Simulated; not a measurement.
The samarium ion Sm+, 61 electrons, occupied as [Xe] 4f6.25 6s0.75 (fractional occupations, a model configuration).

All-electron calculation, Dirac Kohn-Sham, RPBE, spin-unpolarised, spherical densities, finite nucleus; open shells fill j = l - 1/2 first; Fermi nuclear charge, rms radius 5.0819 fm. Program: a radial shooting solver on a logarithmic mesh with Libxc functionals.

Energy parts (Ry):
part                       energy
total                 -20868.1247
kinetic                22624.5016
electron-nucleus      -51111.8137
Hartree                 8092.6848
exchange-correlation    -473.4974

Orbitals (lengths in bohr, moments of r in powers of bohr; <r^-3> diverges for s and p1/2; r(max) is where P^2 peaks):
[
 {"orbital": "1s1/2", "occ.": "2", "eigenvalue (Ry)": "-3427.394", "r(max)": "0.01449", "<r^4>": "1.317e-06", "<r^-3>": "-", "small-component weight": "5.31e-02"},
 {"orbital": "2s1/2", "occ.": "2", "eigenvalue (Ry)": "-560.0459", "r(max)": "0.08231", "<r^4>": "0.0002113", "<r^-3>": "-", "small-component weight": "1.17e-02"},
 {"orbital": "2p1/2", "occ.": "2", "eigenvalue (Ry)": "-530.8401", "r(max)": "0.06237", "<r^4>": "0.0001315", "<r^-3>": "-", "small-component weight": "1.17e-02"},
 {"orbital": "2p3/2", "occ.": "4", "eigenvalue (Ry)": "-486.5354", "r(max)": "0.06800", "<r^4>": "0.0001696", "<r^-3>": "8887", "small-component weight": "1.09e-02"},
 {"orbital": "3s1/2", "occ.": "2", "eigenvalue (Ry)": "-122.9037", "r(max)": "0.2338", "<r^4>": "0.008324", "<r^-3>": "-", "small-component weight": "3.66e-03"},
 {"orbital": "3p1/2", "occ.": "2", "eigenvalue (Ry)": "-110.3377", "r(max)": "0.2209", "<r^4>": "0.007625", "<r^-3>": "-", "small-component weight": "3.60e-03"},
 {"orbital": "3p3/2", "occ.": "4", "eigenvalue (Ry)": "-101.3652", "r(max)": "0.2329", "<r^4>": "0.009229", "<r^-3>": "1856", "small-component weight": "3.38e-03"},
 {"orbital": "3d3/2", "occ.": "4", "eigenvalue (Ry)": "-79.58724", "r(max)": "0.1857", "<r^4>": "0.006795", "<r^-3>": "309.5", "small-component weight": "3.26e-03"},
 {"orbital": "3d5/2", "occ.": "6", "eigenvalue (Ry)": "-77.63843", "r(max)": "0.1891", "<r^4>": "0.007210", "<r^-3>": "277.3", "small-component weight": "3.19e-03"},
 {"orbital": "4s1/2", "occ.": "2", "eigenvalue (Ry)": "-24.64869", "r(max)": "0.5399", "<r^4>": "0.2092", "<r^-3>": "-", "small-component weight": "1.15e-03"},
 {"orbital": "4p1/2", "occ.": "2", "eigenvalue (Ry)": "-19.83152", "r(max)": "0.5458", "<r^4>": "0.2410", "<r^-3>": "-", "small-component weight": "1.07e-03"},
 {"orbital": "4p3/2", "occ.": "4", "eigenvalue (Ry)": "-17.86687", "r(max)": "0.5714", "<r^4>": "0.2914", "<r^-3>": "407.3", "small-component weight": "9.97e-04"},
 {"orbital": "4d3/2", "occ.": "4", "eigenvalue (Ry)": "-9.94501", "r(max)": "0.5832", "<r^4>": "0.4335", "<r^-3>": "57.04", "small-component weight": "8.37e-04"},
 {"orbital": "4d5/2", "occ.": "6", "eigenvalue (Ry)": "-9.59447", "r(max)": "0.5916", "<r^4>": "0.4614", "<r^-3>": "50.45", "small-component weight": "8.16e-04"},
 {"orbital": "4f5/2", "occ.": "6", "eigenvalue (Ry)": "-0.51045", "r(max)": "0.6137", "<r^4>": "8.957", "<r^-3>": "6.093", "small-component weight": "4.26e-04"},
 {"orbital": "4f7/2", "occ.": "0.25", "eigenvalue (Ry)": "-0.47197", "r(max)": "0.6190", "<r^4>": "10.52", "<r^-3>": "5.847", "small-component weight": "4.16e-04"},
 {"orbital": "5s1/2", "occ.": "2", "eigenvalue (Ry)": "-3.52344", "r(max)": "1.266", "<r^4>": "7.634", "<r^-3>": "-", "small-component weight": "2.36e-04"},
 {"orbital": "5p1/2", "occ.": "2", "eigenvalue (Ry)": "-2.24815", "r(max)": "1.389", "<r^4>": "13.38", "<r^-3>": "-", "small-component weight": "1.84e-04"},
 {"orbital": "5p3/2", "occ.": "4", "eigenvalue (Ry)": "-1.99438", "r(max)": "1.467", "<r^4>": "17.01", "<r^-3>": "51.78", "small-component weight": "1.64e-04"},
 {"orbital": "5d3/2", "occ.": "0", "eigenvalue (Ry)": "-0.48425", "r(max)": "2.107", "<r^4>": "209.1", "<r^-3>": "2.607", "small-component weight": "5.73e-05"},
 {"orbital": "5d5/2", "occ.": "0", "eigenvalue (Ry)": "-0.46881", "r(max)": "2.158", "<r^4>": "232.1", "<r^-3>": "2.233", "small-component weight": "5.43e-05"},
 {"orbital": "6s1/2", "occ.": "0.75", "eigenvalue (Ry)": "-0.58077", "r(max)": "3.499", "<r^4>": "509.8", "<r^-3>": "-", "small-component weight": "2.97e-05"},
 {"orbital": "6p1/2", "occ.": "0", "eigenvalue (Ry)": "-0.38309", "r(max)": "4.380", "<r^4>": "1264", "<r^-3>": "-", "small-component weight": "1.83e-05"},
 {"orbital": "6p3/2", "occ.": "0", "eigenvalue (Ry)": "-0.36288", "r(max)": "4.623", "<r^4>": "1494", "<r^-3>": "4.206", "small-component weight": "1.68e-05"}
]

The highest occupied level is 4f7/2 at -6.421 eV. The configuration is held as typed, so some empty levels lie below it. The electron density at the nucleus is 5.335e+05 e/bohr^3. Summed over all electrons, <r^2> = 56.59 bohr^2, which gives a Langevin (diamagnetic) susceptibility term of -44.8 x 10^-6 cm^3/mol. The density falls to 0.001 e/bohr^3 at r = 4.36 bohr.

Time and hardware: the calculation behind this took 0.18 s of wall time on one thread (processor not recorded).
